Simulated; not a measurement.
All-electron atom: the fermium ion Fm4+ in [Rn] 5f10.

All-electron calculation, scalar-relativistic Kohn-Sham, LDA (Slater exchange, Perdew-Zunger correlation), spin-polarised, spherical densities, finite nucleus; open shells are filled with parallel spins first (spin-orbit coupling, left out, can overturn this in heavy ions); Fermi nuclear charge, rms radius 5.89 fm (estimated from 0.836 A^(1/3) + 0.57 fm). Program: a radial shooting solver on a logarithmic mesh with Libxc functionals.

Energy parts (eV):
| part | energy |
|---|---|
| total | -943497.60 |
| kinetic | 1152351.45 |
| electron-nucleus | -2423932.46 |
| Hartree | 342567.90 |
| exchange-correlation | -14484.50 |

Orbitals (lengths in bohr, moments of r in powers of bohr; <r^-3> diverges for s and p1/2):
\begin{tabular}{lrrrr}
orbital & occ. & eigenvalue (eV) & <r^-3> & <r^4> \\ \hline
1s down & 1 & -142505.7 & - & 1.242e-07 \\
1s up & 1 & -142505.7 & - & 1.242e-07 \\
2s up & 1 & -27578.73 & - & 0.00001627 \\
2s down & 1 & -27578.69 & - & 0.00001627 \\
2p up & 3 & -22190.75 & 68270 & 0.00001626 \\
2p down & 3 & -22190.71 & 68270 & 0.00001626 \\
3s up & 1 & -7180.171 & - & 0.0005722 \\
3s down & 1 & -7179.569 & - & 0.0005721 \\
3p up & 3 & -5712.616 & 17120 & 0.0007316 \\
3p down & 3 & -5711.984 & 17120 & 0.0007316 \\
3d up & 5 & -4596.825 & 1750 & 0.0005721 \\
3d down & 5 & -4596.306 & 1750 & 0.0005721 \\
4s up & 1 & -1949.281 & - & 0.01109 \\
4s down & 1 & -1948.840 & - & 0.01109 \\
4p up & 3 & -1471.415 & 4704 & 0.01615 \\
4p down & 3 & -1471.005 & 4704 & 0.01614 \\
4d up & 5 & -1046.702 & 445.4 & 0.01982 \\
4d down & 5 & -1046.250 & 445.4 & 0.01979 \\
4f up & 7 & -616.9547 & 102.8 & 0.02010 \\
4f down & 7 & -616.3284 & 102.8 & 0.02005 \\
5s up & 1 & -486.3142 & - & 0.1793 \\
5s down & 1 & -484.5054 & - & 0.1786 \\
5p up & 3 & -332.3941 & 1225 & 0.3044 \\
5p down & 3 & -330.1957 & 1229 & 0.3032 \\
5d up & 5 & -186.4733 & 97.79 & 0.5766 \\
5d down & 5 & -184.0261 & 98.15 & 0.5766 \\
6s up & 1 & -106.4224 & - & 3.896 \\
6s down & 1 & -104.4387 & - & 3.987 \\
6p up & 3 & -68.5600 & 209.7 & 9.151 \\
6p down & 3 & -67.1554 & 203.9 & 9.499 \\
5f up & 7 & -52.8484 & 12.80 & 2.849 \\
5f down & 3 & -50.5325 & 12.66 & 3.041 \\
6d up & 0 & -35.8958 & 10.41 & 35.48 \\
6d down & 0 & -35.2211 & 9.929 & 37.44 \\
7s up & 0 & -34.5081 & - & 86.71 \\
7s down & 0 & -34.1505 & - & 89.38 \\
\end{tabular}

The highest occupied level is 5f down at -50.533 eV. The density falls to 0.001 e/bohr^3 at r = 3.15 bohr. The electron density at the nucleus is 1.362e+07 e/bohr^3 (large components only). The spin density at the nucleus is -14.85 e/bohr^3 (1s 0.01, 2s -4.36, 3s -18.01, 4s 12.73, 5s -59.32, 6s 54.11).

Run time: the calculation behind this took 0.48 s of wall time on one thread (processor not recorded).
